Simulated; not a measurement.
Valence configurations of Np IV (all share [Rn]). All-electron calculation, Dirac Kohn-Sham, LDA (Slater exchange, Perdew-Wang correlation), spin-unpolarised, spherical densities, finite nucleus; open shells are shared between the two j in proportion to 2j + 1; Fermi nuclear charge, rms radius 5.7436 fm. Program: a radial shooting solver on a logarithmic mesh with Libxc functionals. Energies are relative to 5f4; eigenvalues in eV.

\begin{tabular}{lrrrrrr}
valence & E (eV) & e(5f5/2) & e(5f7/2) & e(6d3/2) & e(6d5/2) & e(7p1/2) \\ \hline
5f4 & 0.000 & -27.686 & -26.679 & - & - & - \\
5f3.5 6d0.5 & 2.469 & -29.520 & -28.474 & -23.995 & -23.077 & - \\
5f3 6d1 & 5.491 & -31.416 & -30.331 & -24.749 & -23.788 & - \\
5f3 7s1 & 6.453 & -33.273 & -32.179 & - & - & - \\
5f3 7p1 & 12.804 & -34.486 & -33.387 & - & - & -20.143 \\
5f2 6d2 & 13.335 & -35.364 & -34.201 & -26.228 & -25.175 & - \\
5f2 7s2 & 16.767 & -39.263 & -38.080 & - & - & - \\
\end{tabular}

NIST lists [Rn] 5f4 as the ground configuration; this level of theory agrees among the configurations tried. The energies are those of spherical spin-averaged densities, not of single terms.

Cost: 7 timed runs behind this took 0.2 to 0.23 s of wall time each (median 0.21 s), on one thread (processor not recorded).
